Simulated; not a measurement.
Reactions of ClFHISi (`F[SiH](Cl)I`).

Gas-phase electronic energies from the program, PBE0-D4/def2-TZVP geometries. CBS: MP2 limit from def2 TZ/QZ plus the TZ coupled-cluster correction, frozen cores. This one scheme is used for every species. Double bonds are as drawn, so ΔE can hold a change between cis and trans. Functionals use def2-TZVPP. Elements past krypton have def2 core potentials. For I outer-core shells are correlated without core-valence functions, which leaves a few kJ/mol of doubt a bond. Each species was taken in one conformer, which may not be the lowest.

```tsv
reaction	CCSD(T)/CBS(def2) (kJ/mol)
`F[SiH](Cl)I` + `CC` → `CC[SiH](F)I` + HCl	?
`F[SiH](Cl)I` + `FCC1CO1` → `FC[SiH](F)Cl` + `IC1CO1`	123
`F[SiH](Cl)I` + CH₃NH₂ → `NC[SiH](Cl)I` + H–F	?
`F[SiH](Cl)I` + CH₄ → `C[SiH](Cl)I` + H–F	?
`F[SiH](Cl)I` + H₂S → `F[SiH](S)I` + HCl	36
`F[SiH](Cl)I` + `OBCCl` → `ClC[SiH](Cl)I` + `OBF`	3
`F[SiH](Cl)I` + H₂ → `F[SiH2]I` + HCl	81
`F[SiH](Cl)I` + NH₃ → `N[SiH](F)Cl` + HI	10
`F[SiH](Cl)I` + `O/C=C/[SiH2][SiH3]` → `F[SiH](Cl)[SiH2][SiH3]` + `O/C=C\I`	119
`F[SiH](Cl)I` + HCl → `F[SiH](Cl)Cl` + HI	-17
```

(1) Fill in the missing values. (Estimate.)

Largest T1 diagnostic: 0.013, for `O/C=C/[SiH2][SiH3]`.

Results:

(1) The program gave: `F[SiH](Cl)I` + `CC` → `CC[SiH](F)I` + HCl: +90.8 kJ/mol; `F[SiH](Cl)I` + CH₃NH₂ → `NC[SiH](Cl)I` + H–F: +135.6 kJ/mol; `F[SiH](Cl)I` + CH₄ → `C[SiH](Cl)I` + H–F: +127.5 kJ/mol.

Wall-clock times of runs on species here (2 to 13 atoms): PBE0-D4/def2-TZVPP single point (26 runs), 0.05 to 9.5 s each; PBE0-D4/def2-TZVP vibrational analysis (22 runs), 0.15 s to 4.1 min each. They ran on 2 to 4 threads of various AMD EPYC, Arm Neoverse and Intel Xeon processors (where recorded). Some hosts were shared with other jobs. The program was a development build.
